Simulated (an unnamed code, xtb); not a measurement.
**C6H6F+: which of two isomers lies lower**

Structure I: `FC1=CC=C[CH+]C1`, a singlet. Structure II: `FC1=C[CH+]CC=C1`, a singlet. Both are isolated ions in the gas phase, relaxed with B3LYP-D3(BJ)/def2-SVP.

I (Å):

```xyz
13

C    -0.2357   -0.5914    0.1469
C    -0.6833    0.7135    0.1668
C    -0.4502    1.4639    1.3270
C     0.2191    0.9483    2.4718
C     0.6665   -0.3430    2.4623
C     0.4660   -1.2109    1.2834
F    -0.4206   -1.3389   -0.8974
H    -1.1995    1.1324   -0.6989
H    -0.8024    2.5001    1.3504
H     0.3668    1.5894    3.3423
H     1.1843   -0.7697    3.3258
H    -0.0702   -2.1414    1.5757
H     1.4413   -1.6144    0.9302
```

II (Å):

```yaml
atoms:
  - { symbol: C, position_ang: [-0.8555, -0.6123, 0.2988] }
  - { symbol: C, position_ang: [-0.7391, 0.8001, 0.2668] }
  - { symbol: C, position_ang: [0.0779, 1.3980, 1.1841] }
  - { symbol: C, position_ang: [0.8216, 0.6086, 2.1825] }
  - { symbol: C, position_ang: [0.6407, -0.8538, 2.1425] }
  - { symbol: C, position_ang: [-0.1776, -1.4465, 1.2231] }
  - { symbol: F, position_ang: [-1.6303, -1.1765, -0.5715] }
  - { symbol: H, position_ang: [-1.3012, 1.3598, -0.4834] }
  - { symbol: H, position_ang: [0.1943, 2.4857, 1.1919] }
  - { symbol: H, position_ang: [1.9067, 0.8528, 2.1189] }
  - { symbol: H, position_ang: [0.5902, 0.9859, 3.2049] }
  - { symbol: H, position_ang: [1.1813, -1.4632, 2.8727] }
  - { symbol: H, position_ang: [-0.3299, -2.5264, 1.1707] }
```

Runs give these differences E(II) − E(I): GFN2-xTB −0.9 kcal/mol; HF/STO-3G −2.5 kcal/mol (at GFN2-xTB geometries); r2SCAN-D4/def2-SVP −2.1 kcal/mol (at GFN2-xTB geometries).

Question: Estimate E(II) − E(I) at the level CCSD(T)/def2-SVP + ΔMP2/def2-TZVPP.

Answer: Calculated at CCSD(T)/def2-SVP + ΔMP2/def2-TZVPP: E(II) − E(I) = −2.6 kcal/mol, so structure II lies lower.

Level by level:

| level | geometry | E(II) − E(I) (kcal/mol) | departure from the last row (kcal/mol) | job, with rough time for the two |
| --- | --- | --- | --- | --- |
| GFN2-xTB | GFN2-xTB | −0.9 | +1.7 | optimisation |
| HF/STO-3G | GFN2-xTB | −2.5 | +0.1 | single point, 0.96 s |
| r2SCAN-D4/def2-SVP | GFN2-xTB | −2.1 | +0.6 | single point, 6.6 s |
| B3LYP-D3(BJ)/def2-SVP | B3LYP-D3(BJ)/def2-SVP | −2.0 | +0.7 | optimisation, 57 s |
| HF/def2-SVP | B3LYP-D3(BJ)/def2-SVP | −2.6 | 0.0 | part of the CCSD(T) run |
| MP2/def2-SVP | B3LYP-D3(BJ)/def2-SVP | −2.3 | +0.4 | part of the CCSD(T) run |
| CCSD(T)/def2-SVP | B3LYP-D3(BJ)/def2-SVP | −2.3 | +0.3 | single point |
| CCSD(T)/def2-SVP + ΔMP2/def2-TZVPP | B3LYP-D3(BJ)/def2-SVP | −2.6 |  | single point, 1.7 min |

As drawn, both hold the same kinds of bond in the same numbers.

None of the levels shown reverses the order. The largest departure from CCSD(T)/def2-SVP + ΔMP2/def2-TZVPP is that of GFN2-xTB, 1.7 kcal/mol. The last row adds to CCSD(T) the change of the MP2 difference between the two basis sets, here −0.3 kcal/mol.

With thermal terms from frequencies at re-optimised GFN2-xTB minima (ideal gas, soft modes damped towards free rotors, one conformer each, 298.15 K, 1 atm): on the last row, ΔE + ΔZPE = −2.6, ΔH = −2.6, ΔG = −2.2 kcal/mol.

The correlated steps freeze 7 core orbitals. Programs: unnamed code, xtb 6.7.1; the last row on 2 threads of Intel(R) Xeon(R) Processor @ 2.70GHz on a shared host.
